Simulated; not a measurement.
Molecule: C4H4NS, charge 0, multiplicity 2. SMILES: s1ccc(c1)[NH]
Geometry: optimised at B3LYP-D3(BJ)/def2-TZVP.

Parts of the frozen-core correlation energy in STO-3G (hartree). Frozen orbitals: 10; correlated occupied orbitals by spin: 16 and 15; virtual: 12 and 13.

The UHF reference is spin-contaminated (<S^2> 0.37 over the pure value in the largest basis).  The program attaches cautions to coupled-cluster runs of this state: large orbital response.

```json
[
 {"term": "reference (HF)", "value": "-598.82166"},
 {"term": "MP2 opposite-spin", "value": "-0.19542"},
 {"term": "MP2 same-spin", "value": "-0.04656"},
 {"term": "CCSD correlation", "value": "-0.33650"},
 {"term": "(T)", "value": "-0.00760"},
 {"term": "T1 diagnostic", "value": "0.045"},
 {"term": "largest doubles amplitude", "value": "0.110"},
 {"term": "<S^2> of the reference", "value": "1.359"}
]
```
